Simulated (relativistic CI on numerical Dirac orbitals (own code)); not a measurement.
Inner-shell lines of Ta48+

Calculated at this level of theory: Dirac-Coulomb-Breit CI, separate exchange-only KLI orbitals for each configuration, a model potential for QED, valence Slater integrals scaled by 0.85 (own radial code, finite nucleus).

Configuration list (outside the closed core 2s2 2p6 3s2 3p6): 1s2 3d7, 1s 3d7 4p. Levels of other configurations are missing.

The table holds the strongest lines. The upper levels have an inner-shell vacancy. Auger decay, open to those above the ionisation limit, is not computed, and radiative decays to configurations outside the model are missing too. Absolute energies can be off by a few tenths of a per cent, and at this charge the scaling can make term splittings too narrow, so close lines can change order. LS names give the leading component, which can be well under half, for lower levels too. Brackets number the levels in order of energy.

```csv
λ (Å),Upper,Lower,A (s⁻¹),gA (s⁻¹)
0.18322,1s 3d7 4p 4G°_11/2 [21],1s2 3d7 4F_9/2 [1],6.69e+14,8.03e+15
0.183212,1s 3d7 4p 2I°_13/2 [45],1s2 3d7 2H_11/2 [9],6.93e+14,9.70e+15
0.183211,1s 3d7 4p 4G°_11/2 [36],1s2 3d7 4F_9/2 [5],6.62e+14,7.94e+15
0.18321,1s 3d7 4p 2G°_9/2 [55],1s2 3d7 2F_7/2 [10],6.68e+14,6.68e+15
0.183209,1s 3d7 4p 4G°_9/2 [32],1s2 3d7 4F_7/2 [4],6.30e+14,6.30e+15
0.183201,1s 3d7 4p 2I°_11/2 [96],1s2 3d7 2H_9/2 [15],6.91e+14,8.29e+15
0.183195,1s 3d7 4p 2G°_9/2 [54],1s2 3d7 2H_11/2 [9],6.79e+14,6.79e+15
0.182917,1s 3d7 4p 4G°_11/2 [70],1s2 3d7 4F_9/2 [1],1.37e+15,1.64e+16
0.182915,1s 3d7 4p 2D°_5/2 [79],1s2 3d7 2P_3/2 [2],1.26e+15,7.57e+15
0.182915,1s 3d7 4p 2F°_7/2 [86],1s2 3d7 2D_5/2 [3],1.44e+15,1.15e+16
0.182914,1s 3d7 4p 4F°_9/2 [72],1s2 3d7 4F_9/2 [1],1.40e+15,1.40e+16
0.182911,1s 3d7 4p 2D°_5/2 [87],1s2 3d7 2D_5/2 [3],1.18e+15,7.06e+15
0.182911,1s 3d7 4p 2G°_9/2 [143],1s2 3d7 2H_11/2 [9],6.61e+14,6.61e+15
0.182909,1s 3d7 4p 2F°_7/2 [74],1s2 3d7 4F_9/2 [1],9.63e+14,7.70e+15
0.182906,1s 3d7 4p 2I°_13/2 [147],1s2 3d7 2H_11/2 [9],1.39e+15,1.94e+16
0.182906,1s 3d7 4p 4F°_7/2 [118],1s2 3d7 4F_7/2 [4],1.25e+15,9.96e+15
0.182906,1s 3d7 4p 4G°_9/2 [119],1s2 3d7 4F_7/2 [4],1.24e+15,1.24e+16
0.182905,1s 3d7 4p 4D°_7/2 [145],1s2 3d7 4P_5/2 [7],9.77e+14,7.82e+15
0.182905,1s 3d7 4p 4G°_11/2 [127],1s2 3d7 4F_9/2 [5],1.36e+15,1.63e+16
0.182902,1s 3d7 4p 2G°_9/2 [133],1s2 3d7 4F_9/2 [5],1.10e+15,1.10e+16
0.182901,1s 3d7 4p 4D°_5/2 [121],1s2 3d7 4F_7/2 [4],1.03e+15,6.20e+15
0.1829,1s 3d7 4p 2F°_5/2 [178],1s2 3d7 2D_3/2 [12],1.37e+15,8.23e+15
0.1829,1s 3d7 4p 2G°_7/2 [170],1s2 3d7 2F_5/2 [11],1.13e+15,9.05e+15
0.182899,1s 3d7 4p 2G°_9/2 [164],1s2 3d7 2F_7/2 [10],9.65e+14,9.65e+15
0.182898,1s 3d7 4p 4P°_5/2 [151],1s2 3d7 4P_5/2 [7],1.17e+15,7.05e+15
0.182898,1s 3d7 4p 2G°_9/2 [210],1s2 3d7 2F_7/2 [17],6.01e+14,6.01e+15
0.182897,1s 3d7 4p 4F°_5/2 [186],1s2 3d7 4F_5/2 [13],1.08e+15,6.48e+15
0.182895,1s 3d7 4p 2H°_11/2 [157],1s2 3d7 2H_11/2 [9],9.19e+14,1.10e+16
0.182893,1s 3d7 4p 2G°_7/2 [207],1s2 3d7 2H_9/2 [15],8.44e+14,6.76e+15
0.182892,1s 3d7 4p 2I°_11/2 [208],1s2 3d7 2H_9/2 [15],1.29e+15,1.55e+16
0.182891,1s 3d7 4p 4G°_7/2 [193],1s2 3d7 4F_5/2 [13],8.42e+14,6.74e+15
0.18289,1s 3d7 4p 2G°_7/2 [215],1s2 3d7 2F_7/2 [17],1.20e+15,9.56e+15
0.182888,1s 3d7 4p 2H°_9/2 [217],1s2 3d7 2F_7/2 [17],7.01e+14,7.01e+15
0.182882,1s 3d7 4p 2D°_5/2 [225],1s2 3d7 2D_5/2 [18],1.21e+15,7.28e+15
0.182877,1s 3d7 4p 2F°_5/2 [232],1s2 3d7 2D_3/2 [19],1.30e+15,7.81e+15
```

Timing: the calculation behind this took 0.18 s (wall time) on one thread (processor not recorded).
